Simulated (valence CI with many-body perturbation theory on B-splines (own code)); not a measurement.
# Og¹⁰⁵⁺: electric-dipole lines

Calculated by configuration interaction combined with many-body perturbation theory (CI+MBPT): three valence electrons over a frozen Dirac-Fock core [Ne], a basis of 11 s, 11 p, 9 d, 7 f, 5 g, 2 h, 1 i functions for each j, with the one-electron correlation potential Σ1 (screened to all orders), the two-electron term Σ2, the three-electron term Σ3, Breit, model QED; selected single and double excitations, second order for the rest (own B-spline code, finite nucleus).

No measured spectrum was set against this ion. As an estimate, large intervals hold to a few tenths of a per cent, small ones and those within an open d or f shell to about a per cent. The start configuration was taken from a lighter ion of the sequence.

Lines 151 to 200 of 267 in falling wavelength, among levels below 84017 × 10³ cm⁻¹, chosen from the strongest by gf and those to the six lowest levels. Wavelengths and rates use the calculated energies. Electric multipoles are in the length gauge, E1 and E2 with the static RPA response of the core. Weak lines are less certain than strong ones. Lines between different terms over intervals too small for the method are left out, as are lines whose strength nearly cancels. The highest levels of a list are the least certain.

Levels are named by their leading jj configuration (3d3/2^4 stands for four electrons in 3d with j = 3/2), which in mixed levels can hold well under half, so a name can repeat and another be missing. Letters in brackets count levels of one name in rising energy.

```
λ vac (nm)                          Upper                       Lower   A (s⁻¹)  log gf  Branch %
    0.2755  (3p1/2 3p3/2 3d5/2) J=5/2 [b]  (3s 3p1/2 3d5/2) J=5/2 [a]  1.12e+14   -0.12      48.1
    0.2755             (3s 3d3/2^2) J=3/2      (3s 3p1/2 3d3/2) J=1/2  3.15e+14    0.16      50.3
    0.2753          (3p1/2 3p3/2^2) J=3/2  (3s 3p1/2 3p3/2) J=3/2 [a]  1.58e+14   -0.14      39.0
    0.2750             (3s 3d3/2^2) J=5/2  (3s 3p1/2 3d3/2) J=3/2 [b]  4.88e+14    0.52      65.1
    0.2750  (3p1/2 3p3/2 3d3/2) J=5/2 [b]      (3s 3p1/2 3d3/2) J=5/2  7.57e+13   -0.29      19.0
    0.2747     (3s 3d3/2 3d5/2) J=5/2 [a]      (3s 3p1/2 3d5/2) J=7/2  3.90e+13   -0.58      15.6
    0.2746     (3s 3p3/2 3d3/2) J=3/2 [a]      (3s 3p1/2 3p3/2) J=5/2  2.37e+13   -0.97       6.8
    0.2743     (3s 3d3/2 3d5/2) J=7/2 [a]      (3s 3p1/2 3d5/2) J=7/2  2.12e+14    0.28      64.1
    0.2742  (3p1/2 3d3/2 3d5/2) J=5/2 [b]       (3p1/2^2 3d5/2) J=5/2  2.96e+14    0.30      98.3
    0.2742  (3p1/2 3p3/2 3d3/2) J=3/2 [b]       (3p1/2^2 3p3/2) J=3/2  1.48e+14   -0.17      32.7
    0.2742  (3p1/2 3p3/2 3d3/2) J=5/2 [b]       (3p1/2^2 3p3/2) J=3/2  1.30e+14   -0.06      32.7
    0.2739  (3p1/2 3p3/2 3d5/2) J=3/2 [b]  (3s 3p1/2 3d5/2) J=5/2 [a]  3.81e+13   -0.77      18.8
    0.2738         (3s 3p3/2 3d3/2) J=7/2      (3s 3p1/2 3p3/2) J=5/2  2.25e+14    0.31      99.6
    0.2738     (3s 3p3/2 3d3/2) J=5/2 [a]      (3s 3p1/2 3p3/2) J=5/2  2.80e+14    0.28      63.9
    0.2737  (3p1/2 3p3/2 3d3/2) J=1/2 [b]       (3p1/2^2 3p3/2) J=3/2  1.76e+14   -0.40      51.6
    0.2737     (3s 3p3/2 3d3/2) J=3/2 [b]      (3s 3p1/2 3p3/2) J=1/2  1.98e+14   -0.05      30.5
    0.2733          (3p1/2 3p3/2^2) J=1/2  (3s 3p1/2 3p3/2) J=3/2 [a]  7.16e+13   -0.79      21.1
    0.2733     (3s 3d3/2 3d5/2) J=5/2 [b]      (3s 3p1/2 3d5/2) J=3/2  1.44e+14   -0.01      34.5
    0.2733         (3s 3p1/2 3d3/2) J=1/2          (3s 3p1/2^2) J=1/2  3.07e+14   -0.16     100.0
    0.2732         (3s 3p3/2 3d5/2) J=1/2       (3p1/2^2 3d3/2) J=3/2  5.70e+13   -0.89      88.5
    0.2731     (3s 3d3/2 3d5/2) J=5/2 [b]  (3s 3p1/2 3d5/2) J=5/2 [b]  2.14e+14    0.16      51.3
    0.2731          (3p1/2 3d3/2^2) J=1/2       (3p1/2^2 3d3/2) J=3/2  1.77e+14   -0.40      98.3
    0.2730     (3s 3d3/2 3d5/2) J=7/2 [b]  (3s 3p1/2 3d5/2) J=5/2 [b]  3.02e+14    0.43      87.3
    0.2729     (3s 3d3/2 3d5/2) J=5/2 [a]  (3s 3p1/2 3d5/2) J=5/2 [a]  1.88e+14    0.10      75.1
    0.2729             (3s 3d3/2^2) J=1/2  (3s 3p1/2 3d3/2) J=3/2 [b]  3.89e+14   -0.06      54.5
    0.2728          (3p1/2 3d3/2^2) J=3/2       (3p1/2^2 3d3/2) J=3/2  4.60e+14    0.31      99.7
    0.2727         (3s 3d3/2 3d5/2) J=9/2      (3s 3p1/2 3d5/2) J=7/2  3.78e+14    0.62      98.8
    0.2725     (3s 3p3/2 3d3/2) J=3/2 [a]  (3s 3p1/2 3p3/2) J=3/2 [a]  3.10e+14    0.14      88.4
    0.2725     (3s 3d3/2 3d5/2) J=7/2 [a]  (3s 3p1/2 3d5/2) J=5/2 [a]  1.03e+14   -0.04      31.2
    0.2725  (3p1/2 3p3/2 3d3/2) J=3/2 [b]  (3s 3p1/2 3d3/2) J=3/2 [a]  2.62e+14    0.07      57.6
    0.2723     (3s 3d3/2 3d5/2) J=3/2 [b]      (3s 3p1/2 3d5/2) J=3/2  2.77e+14    0.09      65.9
    0.2723     (3s 3p3/2 3d3/2) J=1/2 [a]  (3s 3p1/2 3p3/2) J=3/2 [a]  1.60e+14   -0.45      67.8
    0.2723     (3s 3p3/2 3d3/2) J=3/2 [b]  (3s 3p1/2 3p3/2) J=3/2 [b]  2.82e+14    0.10      43.6
    0.2721     (3s 3d3/2 3d5/2) J=3/2 [a]  (3s 3p1/2 3d5/2) J=5/2 [a]  2.24e+14    0.00      91.6
    0.2721     (3s 3d3/2 3d5/2) J=3/2 [b]  (3s 3p1/2 3d5/2) J=5/2 [b]  1.30e+14   -0.24      30.9
    0.2720  (3p1/2 3p3/2 3d3/2) J=1/2 [b]  (3s 3p1/2 3d3/2) J=3/2 [a]  5.78e+13   -0.89      17.0
    0.2720     (3s 3p1/2 3d3/2) J=3/2 [b]          (3s 3p1/2^2) J=1/2  5.27e+14    0.37     100.0
    0.2719             (3s^2 3d3/2) J=3/2          (3s^2 3p1/2) J=1/2  5.11e+14    0.36     100.0
    0.2718     (3s 3d3/2 3d5/2) J=5/2 [b]      (3s 3p1/2 3d5/2) J=7/2  2.39e+13   -0.80       5.7
    0.2718     (3s 3d3/2 3d5/2) J=7/2 [b]      (3s 3p1/2 3d5/2) J=7/2  3.50e+13   -0.51      10.1
    0.2718     (3s 3p3/2 3d3/2) J=1/2 [b]      (3s 3p1/2 3p3/2) J=1/2  3.48e+14   -0.11      42.3
    0.2718     (3s 3p3/2 3d3/2) J=5/2 [a]  (3s 3p1/2 3p3/2) J=3/2 [a]  7.87e+13   -0.28      18.0
    0.2716             (3s 3d3/2^2) J=1/2      (3s 3p1/2 3d3/2) J=1/2  3.23e+14   -0.15      45.3
    0.2715         (3s 3d3/2 3d5/2) J=1/2      (3s 3p1/2 3d5/2) J=3/2  4.34e+14   -0.02      98.2
    0.2715     (3s 3p3/2 3d3/2) J=5/2 [b]  (3s 3p1/2 3p3/2) J=3/2 [b]  9.80e+13   -0.19      12.7
    0.2712             (3s 3d3/2^2) J=3/2       (3p1/2^2 3p3/2) J=3/2  2.27e+14    0.00      36.2
    0.2705     (3s 3p3/2 3d3/2) J=1/2 [b]  (3s 3p1/2 3p3/2) J=3/2 [b]  9.77e+12   -1.67       1.2
    0.2704     (3s 3p3/2 3d3/2) J=3/2 [b]      (3s 3p1/2 3p3/2) J=5/2  1.08e+11   -3.33       0.0
    0.2702             (3s 3d3/2^2) J=5/2      (3s 3p1/2 3d3/2) J=5/2  2.39e+14    0.20      31.8
    0.2701     (3s 3d3/2 3d5/2) J=5/2 [b]  (3s 3p1/2 3d5/2) J=5/2 [a]  2.92e+13   -0.72       7.0
```

The calculation behind this needed 1.8 min on one thread of Arm Neoverse V1. The host was shared with other jobs, which can slow a run.
